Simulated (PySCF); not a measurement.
Isomers of C5H8F2SSi, mass 166.008 u with the commonest isotopes. Computed with PBE0/pcSseg-1 in PySCF (dipole) on a GFN2-xTB geometry, gas phase. One conformer each, none proved a minimum here; rigid rotors.

Question: Order these by rotational constant C, smallest first.
A. `[F:1]/[CH:2]=[C:3](/[F:4])[C@@H:5]1[SiH2:6][CH2:7][C@@H:8]1[SH:9]` with C2–C3–C5–Si6 -141°, C7–C8–S9–H 66°, C3–C5–Si6–C7 -101°, C5–Si6–C7–C8 -14°, Si6–C7–C8–S9 141°, C3–C5–C8–C7 96°
B. `[F:1][C:2]1=[CH:3][C@@H:4]([F:5])[SiH2:6][CH2:7][CH2:8][S:9]1` with C2–C3–C4–F5 166°, C3–C4–Si6–C7 73°, C4–Si6–C7–C8 -54°, Si6–C7–C8–S9 70°
C. `[CH3:1][S:2][C:3]1=[C:4]([F:5])[C@H:6]([F:7])[SiH2:8][CH2:9]1` with C1–S2–C3–C4 13°, C3–C4–C6–F7 103°, C4–C6–Si8–C9 15°, C6–Si8–C9–C3 -14°, S2–C3–C9–Si8 -169°

Answer: C (630.5 MHz), B (688.8 MHz), A (733.9 MHz).

Question: Order these by rotational constant B, smallest first.
A. `[F:1]/[CH:2]=[C:3](/[F:4])[C@@H:5]1[SiH2:6][CH2:7][C@@H:8]1[SH:9]` with C2–C3–C5–Si6 -141°, C7–C8–S9–H 66°, C3–C5–Si6–C7 -101°, C5–Si6–C7–C8 -14°, Si6–C7–C8–S9 141°, C3–C5–C8–C7 96°
B. `[F:1]/[CH:2]=[C:3](\[F:4])[C@@H:5]1[SiH2:6][CH2:7][C@@H:8]1[SH:9]` with C2–C3–C5–Si6 66°, C7–C8–S9–H -177°, C3–C5–Si6–C7 -108°, C5–Si6–C7–C8 -13°, Si6–C7–C8–S9 142°, C3–C5–C8–C7 101°
C. `[CH3:1][S:2][C:3]1=[C:4]([F:5])[C@H:6]([F:7])[SiH2:8][CH2:9]1` with C1–S2–C3–C4 13°, C3–C4–C6–F7 103°, C4–C6–Si8–C9 15°, C6–Si8–C9–C3 -14°, S2–C3–C9–Si8 -169°
D. `[F:1][C:2]1=[CH:3][C@@H:4]([F:5])[SiH2:6][CH2:7][CH2:8][S:9]1` with C2–C3–C4–F5 166°, C3–C4–Si6–C7 73°, C4–Si6–C7–C8 -54°, Si6–C7–C8–S9 70°

Answer: C (837.4 MHz), B (968.7 MHz), A (1004 MHz), D (1039 MHz).

Question: Order these by out-of-plane moment Σ m c² = (Ia + Ib − Ic)/2, largest first.
A. `[F:1]/[CH:2]=[C:3](\[F:4])[C@@H:5]1[SiH2:6][CH2:7][C@@H:8]1[SH:9]` with C2–C3–C5–Si6 66°, C7–C8–S9–H -177°, C3–C5–Si6–C7 -108°, C5–Si6–C7–C8 -13°, Si6–C7–C8–S9 142°, C3–C5–C8–C7 101°
B. `[F:1]/[CH:2]=[C:3](/[F:4])[C@@H:5]1[SiH2:6][CH2:7][C@@H:8]1[SH:9]` with C2–C3–C5–Si6 -141°, C7–C8–S9–H 66°, C3–C5–Si6–C7 -101°, C5–Si6–C7–C8 -14°, Si6–C7–C8–S9 141°, C3–C5–C8–C7 96°
C. `[F:1][C:2]1=[CH:3][C@@H:4]([F:5])[SiH2:6][CH2:7][CH2:8][S:9]1` with C2–C3–C4–F5 166°, C3–C4–Si6–C7 73°, C4–Si6–C7–C8 -54°, Si6–C7–C8–S9 70°
D. `[CH3:1][S:2][C:3]1=[C:4]([F:5])[C@H:6]([F:7])[SiH2:8][CH2:9]1` with C1–S2–C3–C4 13°, C3–C4–C6–F7 103°, C4–C6–Si8–C9 15°, C6–Si8–C9–C3 -14°, S2–C3–C9–Si8 -169°

Answer: B (95.10 u·Å²), A (93.45 u·Å²), C (52.30 u·Å²), D (33.95 u·Å²).

```json
{"SMILES": "CSC1=C(F)[C@H](F)[SiH2]C1", "point group": "C1", "Ia (u·Å²)": "265.86", "Ib (u·Å²)": "603.53", "Ic (u·Å²)": "801.50", "κ": "-0.67", "μa (D)": "0.25", "μb (D)": "1.38", "μc (D)": "0.88"}
{"SMILES": "FC1=C[C@@H](F)[SiH2]CCS1", "point group": "C1", "Ia (u·Å²)": "351.80", "Ib (u·Å²)": "486.48", "Ic (u·Å²)": "733.69", "κ": "-0.06", "μa (D)": "0.59", "μb (D)": "2.85", "μc (D)": "0.60"}
{"SMILES": "F/C=C(\\F)[C@@H]1[SiH2]C[C@@H]1S", "point group": "C1", "Ia (u·Å²)": "389.61", "Ib (u·Å²)": "521.69", "Ic (u·Å²)": "724.41", "κ": "-0.10", "μa (D)": "3.15", "μb (D)": "1.25", "μc (D)": "0.31"}
{"SMILES": "F/C=C(/F)[C@@H]1[SiH2]C[C@@H]1S", "point group": "C1", "Ia (u·Å²)": "375.49", "Ib (u·Å²)": "503.36", "Ic (u·Å²)": "688.65", "κ": "-0.12", "μa (D)": "2.01", "μb (D)": "1.02", "μc (D)": "0.69"}
```

Time and hardware: 4 timed runs behind this (PBE0/pcSseg-1 NMR shielding; inputs of 17 atoms) took 70 to 88 s of wall time each, on one thread of Arm Neoverse N1. The hosts were shared with other jobs, which can slow a run.
